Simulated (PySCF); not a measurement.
Isomers of C5H9BF2, one conformer each; single-point electronic energies without zero-point terms and without any empirical dispersion term.

All values: PBE0/pcSseg-1 (PySCF, non-relativistic), each on one gas-phase PBE0-D3(BJ)/def2-SVP geometry that isn't relaxed in the solvent. The solvent is an IEF-PCM continuum (cavity from Bondi-type radii × 1.2). Only the electrostatic response of the medium enters.

```
         isomer  relative energy, gas (kcal/mol)  dipole (D)
`C=C(C)CCB(F)F`                              0.0        2.12
 `FB(F)CCC1CC1`                              4.7        1.70
```

Question: How do the relative energies look in cyclohexane (ε = 2.017)?

Answer: 
```csv
isomer,"relative energy, solvent (kcal/mol)",E(solvent) − E(gas) (kcal/mol),dipole in solvent (D)
`C=C(C)CCB(F)F`,0.0,-1.3,2.32
`FB(F)CCC1CC1`,4.8,-1.2,1.78
```

The order is unchanged. Conformers: `[CH2:1]=[C:2]([CH3:3])[CH2:4][CH2:5][B:6]([F:7])[F:8]` with C1–C2–C4–C5 4°, C2–C4–C5–B6 60°, C4–C5–B6–F7 42°; `[F:1][B:2]([F:3])[CH2:4][CH2:5][CH:6]1[CH2:7][CH2:8]1` with F1–B2–C4–C5 -3°, B2–C4–C5–C6 -179°, C4–C5–C6–C7 82°. The gains span 0.1 kcal/mol, the gas-phase energies 4.7 kcal/mol.

Cost: 4 timed runs behind this (PBE0/pcSseg-1 NMR shielding; inputs of 17 atoms) needed 19 to 31 s of wall time each, on one thread of Arm Neoverse V2. The hosts were shared with other jobs, which can slow a run.
